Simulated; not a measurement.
A structure relaxed at PBE-D4/def2-SVP, charge 0, singlet:

```xyz
22

W     0.426   -0.812   -0.020
O     1.225   -2.336   -0.057
O    -1.320   -1.352    0.550
C    -2.562   -0.701    0.516
H    -2.567    0.213    1.155
H    -3.354   -1.388    0.882
H    -2.800   -0.396   -0.529
O    -0.458   -0.346   -1.675
C     0.047   -0.113   -2.970
H     1.069    0.326   -2.934
H    -0.627    0.586   -3.511
H     0.102   -1.064   -3.546
O     1.853    0.338   -0.575
C     2.024    1.728   -0.492
H     1.261    2.275   -1.095
H     3.031    2.003   -0.868
H     1.930    2.057    0.569
O     0.579    0.116    1.670
C     0.126   -0.217    2.962
H    -0.818   -0.806    2.922
H    -0.054    0.713    3.543
H     0.888   -0.824    3.500
```

**Question.** Give its formula and point group.

**Answer.** C4H12O5W. Point group C2 (tolerance 0.1 Å).

**Question.** Summarise the bond lengths by kind (pairs closer than 1.2 times the sum of covalent radii, bridged metal pairs left out).

**Answer.** 5 × O–W 1.72 to 1.93 Å; 4 × C–O 1.40 to 1.41 Å; 12 × C–H 1.11 to 1.12 Å. The metal has 5 neighbours: O 1.72 Å, O 1.91 Å, O 1.93 Å, O 1.91 Å, O 1.93 Å.

In the def2 sets W takes a core potential; there is no spin–orbit coupling. The relaxation made no stability test and no search for a lower SCF solution.

The PBE-D4/def2-SVP relaxation behind this (22 atoms in its input) needed 39 s of wall time on 4 threads of Arm Neoverse V2. The command was `dft run in.yaml --threads 4 --pin off --events-out ev --progress --plain --max-ram 6963MiB`. The host was shared, so the time is rough. The program was a development build.
